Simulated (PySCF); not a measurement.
**`B1C=CC=C1`, C₄H₅B**

Geometry:
| atom | x (Å) | y (Å) | z (Å) |
| --- | --- | --- | --- |
| B1 | -0.131 | 1.178 | 0.477 |
| C2 | -1.273 | 0.229 | -0.054 |
| C3 | -0.661 | -0.886 | -0.463 |
| C4 | 0.833 | -0.809 | -0.265 |
| C5 | 1.201 | 0.357 | 0.275 |
| H6 | -0.248 | 2.276 | 0.931 |
| H7 | -2.343 | 0.380 | -0.107 |
| H8 | -1.135 | -1.765 | -0.891 |
| H9 | 1.489 | -1.629 | -0.543 |
| H10 | 2.227 | 0.617 | 0.500 |

Computed with quadratic response CAM-B3LYP/def2-TZVPD first hyperpolarisability, Taylor convention, gas phase (PySCF). Geometry: PBE0-D3(BJ)/def2-TZVP.

Problem. Give the tensor of the static β(0;0,0) in the axes of these coordinates.

Solution. In au, Taylor convention; rows are the first index (the induced dipole):
|  | xx | yy | zz | xy | xz | yz |
| --- | --- | --- | --- | --- | --- | --- |
| x | +4.7 | +2.0 | -0.5 | -14.4 | -5.6 | -0.6 |
| y | -14.4 | -35.6 | -7.6 | +2.0 | -0.6 | -12.6 |
| z | -5.6 | -12.6 | -5.4 | -0.6 | -0.5 | -7.6 |

Norm of βᵢ = ⅓ Σⱼ (βᵢⱼⱼ + βⱼᵢⱼ + βⱼⱼᵢ): 62.6 au, hyper-Rayleigh value 23.6 au.

The PySCF run behind this (10 atoms in its input) needed 21 s of wall time on one thread of Arm Neoverse V2, with a peak memory of 0.8 GiB. The host was shared, so the time is rough.
